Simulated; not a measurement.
Results of a calculation; reference values are marked as such.
Ionisation ladder of polonium, from Po XLV to Po LXVI. Each ion is in the ground configuration listed by NIST, and IE = E(next ion) - E(this ion). Level of theory: Dirac Kohn-Sham, exchange-only PBE, spin-unpolarised, spherical densities, finite nucleus; open shells fill j = l - 1/2 first; Fermi nuclear charge, rms radius 5.5628 fm (a radial shooting solver on a logarithmic mesh with Libxc functionals).

| species | configuration | E (hartree) | IE, Delta-SCF (eV) | -e(HOMO) (eV) | HOMO | IE, NIST (eV) | kind | error (eV) |
|---|---|---|---|---|---|---|---|---|
| Po XLV | [Kr] 4d4 | -20959.8768 | 2281.4 | 2248.3 | 4d3/2 | 2281 | theory | +0.4 |
| Po XLVI | [Kr] 4d3 | -20876.0385 | 2347.8 | 2314.5 | 4d3/2 | 2345 | theory | +2.8 |
| Po XLVII | [Kr] 4d2 | -20789.7584 | 2414.8 | 2381.2 | 4d3/2 | 2414 | theory | +0.8 |
| Po XLVIII | [Kr] 4d1 | -20701.0165 | 2482.3 | 2448.5 | 4d3/2 | 2480 | theory | +2.3 |
| Po XLIX | [Kr] | -20609.7932 | 2742.6 | 2709.9 | 4p3/2 | 2740 | theory | +2.6 |
| Po L | [Ar] 3d10 4s2 4p5 | -20509.0050 | 2808.2 | 2775.3 | 4p3/2 | 2803 | theory | +5.2 |
| Po LI | [Ar] 3d10 4s2 4p4 | -20405.8065 | 2874.0 | 2841.1 | 4p3/2 | 2873 | theory | +1.0 |
| Po LII | [Ar] 3d10 4s2 4p3 | -20300.1888 | 2940.0 | 2907.0 | 4p3/2 | 2938 | theory | +2.0 |
| Po LIII | [Ar] 3d10 4s2 4p2 | -20192.1450 | 3204.6 | 3169.1 | 4p1/2 | 3194 | theory | +10.6 |
| Po LIV | [Ar] 3d10 4s2 4p1 | -20074.3779 | 3275.7 | 3240.1 | 4p1/2 | 3268 | theory | +7.7 |
| Po LV | [Ar] 3d10 4s2 | -19953.9987 | 3467.0 | 3431.9 | 4s1/2 | 3450 | theory | +17.0 |
| Po LVI | [Ar] 3d10 4s1 | -19826.5892 | 3537.7 | 3502.2 | 4s1/2 | 3524 | semi-emp. | +13.5 |
| Po LVII | [Ar] 3d10 | -19696.5814 | 5785.3 | 5709.7 | 3d5/2 | 5785 | theory | +0.3 |
| Po LVIII | [Ar] 3d9 | -19483.9762 | 5937.4 | 5861.1 | 3d5/2 | 5930 | theory | +7.4 |
| Po LIX | [Ar] 3d8 | -19265.7819 | 6090.9 | 6013.9 | 3d5/2 | 6084 | theory | +6.9 |
| Po LX | [Ar] 3d7 | -19041.9458 | 6245.8 | 6168.1 | 3d5/2 | 6248 | theory | -2.2 |
| Po LXI | [Ar] 3d6 | -18812.4157 | 6402.2 | 6323.8 | 3d5/2 | 6405 | theory | -2.8 |
| Po LXII | [Ar] 3d5 | -18577.1403 | 6559.9 | 6480.8 | 3d5/2 | 6557 | theory | +2.9 |
| Po LXIII | [Ar] 3d4 | -18336.0691 | 6859.6 | 6777.5 | 3d3/2 | 6856 | theory | +3.6 |
| Po LXIV | [Ar] 3d3 | -18083.9853 | 7024.5 | 6941.8 | 3d3/2 | 7015 | theory | +9.5 |
| Po LXV | [Ar] 3d2 | -17825.8385 | 7190.9 | 7107.5 | 3d3/2 | 7191 | theory | -0.1 |
| Po LXVI | [Ar] 3d1 | -17561.5792 | 7358.5 | 7274.5 | 3d3/2 | 7350 | theory | +8.5 |

Reference values: NIST Atomic Spectra Database (exp. = measured, semi-emp. = semi-empirical, theory = theoretical value adopted there). Errors are taken from the NIST values before rounding. The ionisation energy per charge of the ion left behind rises most, in proportion, at Po LVII ([Ar] 3d10), from 63.173 to 101.50 eV. Spin polarisation and multiplet splitting are left out, so open shells lie too high by an amount that depends on their filling.

Beside tabulated values, note that spin-unpolarised runs miss the spin-polarisation part of the exchange energy of open shells.

Run times: 23 timed runs behind this needed 0.05 to 0.09 s of wall time each (median 0.06 s), on one thread (processor not recorded).
